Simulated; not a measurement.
Results of a calculation; reference values are marked as such.
Species: Kr4+. Configuration: [Ar] 3d10 4s1.5 4p2 4f0.5 (fractional occupations, a model configuration).

Code: a radial shooting solver on a logarithmic mesh with Libxc functionals. Model: scalar-relativistic Kohn-Sham, exchange-only LDA, spin-polarised, spherical densities, finite nucleus; open shells are filled with parallel spins first; Fermi nuclear charge, rms radius 4.1884 fm.

Energy parts (eV):
part                   energy
total              -75597.940
kinetic             77367.239
electron-nucleus  -180676.015
Hartree             30107.888
exchange            -2397.052

Orbitals (lengths in bohr, moments of r in powers of bohr; <r^-3> diverges for s and p1/2):
orbital  occ.  eigenvalue (eV)   <r^-3>
1s up       1        -14195.73        -
1s down     1        -14195.41        -
2s up       1        -1921.458        -
2s down     1        -1921.255        -
2p up       3        -1707.530     1494
2p down     3        -1707.258     1493
3s up       1        -322.1467        -
3s down     1        -321.6880        -
3p up       3        -253.9903    222.7
3p down     3        -253.4634    223.2
3d up       5        -140.7071    27.11
3d down     5        -140.0323    27.31
4s up       1         -76.3291        -
4s down   0.5         -71.6846        -
4p up       2         -59.6672    29.21
4p down     0         -54.8891    29.71
4f up     0.5         -18.8944  0.09157
4f down     0         -15.6958  0.06931

The highest occupied level is 4f up at -18.894 eV. The configuration is held as typed, so some empty levels lie below it. The electron density at the nucleus is 4.99e+04 e/bohr^3 (large components only). The spin density at the nucleus is 26.75 e/bohr^3 (1s -0.23, 2s 0.12, 3s -0.40, 4s 27.27). Spin moment in Bohr magnetons: 3.

Cost: the calculation behind this took 0.17 s of wall time on one thread (processor not recorded).
